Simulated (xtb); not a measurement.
The xtb input:
```
$ xtb mol.xyz --gfn 2 --uhf 1 --gbsa water --json

# file mol.xyz
12

C      1.50819162    -0.73795999     0.43248046
C      0.57207632     0.36972919    -0.09477346
O     -0.13100864     0.98699105     0.97305001
C     -0.45295305    -0.16437097    -1.03736454
O     -1.70715484    -0.42723192    -0.57774833
H      2.25959940    -0.31797272     1.10030602
H      2.01077026    -1.21954514    -0.40067598
H      0.92816150    -1.48208559     0.97345271
H      1.19400709     1.11886106    -0.61749632
H      0.50509671     1.28814348     1.62799971
H     -0.16818726    -0.71204669    -1.91491081
H     -1.78802916     0.04218330     0.26685666
```

Question: What does this run give for the partial charges in atom order, total energy, dipole moment?

Answer: 
| Item | Value |
|---|---|
| partial charges in atom order | C1 -0.13, C2 0.11, O3 -0.49, C4 0.01, O5 -0.41, H6 0.05, H7 0.05, H8 0.05, H9 0.02, H10 0.34, H11 0.03, H12 0.36 |
| total energy | -18.0471 Eh |
| dipole moment | 3.63 D |
